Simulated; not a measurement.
Results of a calculation; reference values are marked as such.
Species: Te IV. Configuration: [Kr] 4d10 5s2 5p1 (the NIST ground configuration). Code: a radial shooting solver on a logarithmic mesh with Libxc functionals. Model: scalar-relativistic Kohn-Sham, PBEsol, spin-polarised, spherical densities, finite nucleus; open shells are filled with parallel spins first (spin-orbit coupling, left out, can overturn this in heavy ions); Fermi nuclear charge, rms radius 4.7423 fm.

X-ray form factor f0, the Fourier transform of the density (f0(0) = 49):

sin(theta)/lambda (1/angstrom),f0 (electrons)
0.05,48.410
0.1,46.773
0.15,44.419
0.2,41.714
0.25,38.942
0.3,36.267
0.4,31.450
0.5,27.435
0.6,24.216
0.8,19.791
1,16.978
1.25,14.209
1.5,11.708
2,7.916

Run time: the run behind this took 0.27 s of wall time on one thread (processor not recorded).
